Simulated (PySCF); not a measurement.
Predicted spectroscopic data

All values are calculated (PySCF 2.14): shieldings: GIAO PBE0/pcSseg-1, GFN2-xTB geometry. Rapidly exchanging positions averaged, isolated molecule, a single conformation, relativity neglected.

References, each an isolated molecule treated in the same way: TMS for 1H (σ = 31.72 ppm) and 13C (σ = 186.93 ppm). Splittings of carbon signals by F and P are missing where no couplings were computed. Where no couplings were computed, multiplicities follow the n + 1 count of equivalent neighbours, and m marks all less simple cases (inequivalent or close neighbours, rings, F or P nearby). Shifts are as computed. Against solution values, carbons near 30 ppm lie about +3 ppm off and those near 130 ppm about +5 ppm (rms about the fit 2.1 ppm; single classes can miss by 10 ppm). Of 1328 compounds with measured shifts, 309 miss one by over three times the rms of a fit or turn the order of signals round; such compounds aren't used in these exercises. Signals without a measured value on file couldn't be tested in this way; 1H shifts scatter by 0.2 ppm about their fit, and single ones miss by 0.5 ppm.

**1.** SMILES CC(C)[SiH2]C#C[SiH3], C5H12Si2. 1H NMR (400 MHz, computed): δ 4.37 (d, 2H), 4.25 (s, 3H), 1.25 (d, 6H), 1.07 (m, 1H). 13C{1H} NMR (computed): δ 117.7 (C), 113.9 (C), 20.8 (CH3), 17.0 (CH).

**2.** SMILES CC(C)=NCC(F)(F)F, C5H8F3N. 1H NMR (400 MHz, computed): δ 3.61 (m, 2H), 2.24 (s, 3H), 1.79 (s, 3H). 13C{1H} NMR (computed): δ 176.7 (C), 134.8 (C), 56.9 (CH2), 33.7 (CH3), 19.0 (CH3).

Of two timed runs behind this (PBE0/pcSseg-1 NMR shielding; inputs of 17 to 19 atoms), the shorter took 26 s of wall time and the longer 38 s, on one thread of Arm Neoverse V1 or Arm Neoverse V2. The hosts were shared, so the times are rough.
